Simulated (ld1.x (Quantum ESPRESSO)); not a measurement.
# Scattering properties, PAW potential for francium (Fr)

- Element: Fr
- Generator: ld1.x (Quantum ESPRESSO) 7.5
- Type: PAW
- Functional: revPBE
- Relativity: fully relativistic
- Frozen core: [Xe] 4f14 5d10
- Valence charge: 9
- Reference configuration: 6s2 6p6 6d0 7s0 7p1
- Partial waves: 6s (bound): rcut 2.30, rcutus 2.65 bohr; 7s (bound, empty): rcut 2.30, rcutus 2.65 bohr; 6p (bound): rcut 2.95, rcutus 3.50 bohr; 7p (bound): rcut 2.95, rcutus 3.50 bohr; 6d (bound, empty): rcut 3.75, rcutus 4.40 bohr; 6d channel at 1.9 Ry: rcut 3.75, rcutus 4.40 bohr
- Local potential: all-electron potential smoothed inside 4.20 bohr (lloc = -1)
- Core correction: Bessel-smoothed model core inside 2.10 bohr
- Augmentation charge: PSQ, inside the norm-conserving radii

Open shells are filled in proportion to 2j + 1 (rel_dist='average').

The phase is arctan(r·u′/u) with u = r·R(r), unwrapped; energies in Ry, scanned from -4 to 5 Ry. A pole is an energy at which the radial function vanishes at the test radius. The pseudo phase is shifted by a multiple of π to meet the all-electron one at the reference energy, and phase errors are pseudo minus all-electron; the curves can meet again beyond the range given. Levels narrower than the energy grid can be missing from the lists of poles.

```tsv
channel	radius (bohr)	reference energy (Ry)	poles, all-electron	poles, pseudo	unbroken range about the reference energy with phases within 0.05 rad	phase error 1 Ry above the reference energy (rad)
s	4.72	-0.21	-2.18, 0.48, 3.37	-2.18, 0.48, 3.66	below 1.4	+0.005
p1/2	4.72	-0.10	-1.23, 0.99, 4.02	-1.23, 1.01, 4.73	below 1.8	+0.004
p3/2	4.72	-0.09	-0.87, 1.27, 4.46	-0.87, 1.30	below 2.2	+0.003
d3/2	4.72	-0.07	0.26, 2.40	0.26, 2.41	below 3.5	+0.015
d5/2	4.72	-0.07	0.30, 2.48	0.30, 2.49	below 3.6	+0.008
```

The ghost test of this file was not conclusive.

Phases in the d5/2 channel:

```
E (Ry)  all-electron  pseudo
 -4.00         1.464   1.464
 -3.52         1.456   1.457
 -3.04         1.448   1.448
 -2.56         1.436   1.436
 -2.08         1.421   1.421
 -1.60         1.398   1.398
 -1.12         1.360   1.360
 -0.64         1.274   1.274
 -0.16         0.636   0.636
  0.32        -1.584  -1.583
  0.80        -1.867  -1.863
  1.28        -3.630  -3.607
  1.76        -4.541  -4.541
  2.24        -4.675  -4.674
  2.72        -4.746  -4.743
  3.20        -4.821  -4.809
  3.68        -5.002  -4.923
  4.16        -7.024  -5.506
  4.64        -7.685  -7.473
```

The calculation behind this took 2.2 s on one thread (processor not recorded).
